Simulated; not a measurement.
Reactions of `O[CH](O)[GaH2]`.

Calculated with an electronic-structure code (gas phase, PBE0-D4/def2-TZVP geometries, no zero-point term in ΔE). CBS: MP2 limit from def2 TZ/QZ plus the TZ coupled-cluster correction, frozen cores. This one scheme is used for every species, atoms too. For atomizations the MP2-based limit and the directly extrapolated one differ by several kJ/mol either way, and by 10 to 25 for some Ge, Se and Sn compounds, so smaller differences from it don't rank the levels. Open shells (•) are unrestricted, without spin–orbit coupling. Spin–orbit coupling would lower the free atoms: a little for C, O; clearly for Ga. Bonds to As, Br, Ga are less sure, by a few kJ/mol each and by 10 to 20 or more in all where they break to atoms, as the def2 sets lack core-valence functions. Scalar relativity is left out up to krypton. Each species was taken in one conformer, which may not be the lowest.

| reaction | HF/CBS(def2) (kJ/mol) |
| --- | --- |
| `O[CH](O)[GaH2]` + H₂ → `OCO` + `[GaH3]` | -92 |
| `O[CH](O)[GaH2]` + `OCC(F)(F)F` → `FC(F)(F)C[O][GaH2]` + `OCO` | -129 |
| `O[CH](O)[GaH2]` + `N[SiH2]CO` → `N[SiH2][CH2][GaH2]` + `OC(O)O` | -138 |
| `O[CH](O)[GaH2]` + `[OH][AlH2]` → `[AlH2][O][GaH2]` + `OCO` | -148 |
| `O[CH](O)[GaH2]` + `B[AsH]N` → `B[As](N)[GaH2]` + `OCO` | -117 |
| `O[CH](O)[GaH2]` → C• + Ga• + 5 H• + 2 O• | 1969 |
| `O[CH](O)[GaH2]` + `BO` → `B[O][GaH2]` + `OCO` | -128 |
| `O[CH](O)[GaH2]` + `[CH3][Al]([Cl])[Br]` → `[CH3][Al]([GaH2])[Br]` + `OC(O)Cl` | 151 |

Give the CCSD(T)/CBS values in the same order. (Estimate.)

Computed: -50, -112, -125, -118, -130, 2928, -97, 152 kJ/mol.

Largest T1 diagnostic: 0.016, for `B[O][GaH2]`.

Wall-clock times of runs on species here (2 to 12 atoms): PBE0-D4/def2-TZVP relaxation (18 runs), 0.15 s to 2 min each on 2 to 4 threads, plus one NVIDIA H100 GPU for one of the runs; PBE0-D4/def2-TZVP vibrational analysis (17 runs), 0.15 s to 4.6 min each on 2 to 4 threads, plus one NVIDIA H100 GPU for one of the runs. They ran on various AMD EPYC and Arm Neoverse processors (where recorded). Some hosts and some GPUs were shared, and the program was a development build.
